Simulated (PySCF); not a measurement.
methoxy(methylsulfanyl)methane (C3H8OS), SMILES CSCOC.

Geometry optimised at r2SCAN-D4/def2-SVP. One conformer was computed; it need not be the lowest.

Vertical ionisation energy (IE) and electron affinity (EA) in eV. Rows of orbital energies are one-electron estimates. Where ΔSCF, EOM or ADC give a negative EA the extra electron is unbound and the value depends on the basis.

| level | IE | EA |
|---|---|---|
| −ε(HOMO), −ε(LUMO), B3LYP/def2-TZVP (PySCF) | 6.41 | -0.54 |
| −ε(HOMO), −ε(LUMO), PBE/def2-TZVP (PySCF) | 5.40 | 0.12 |
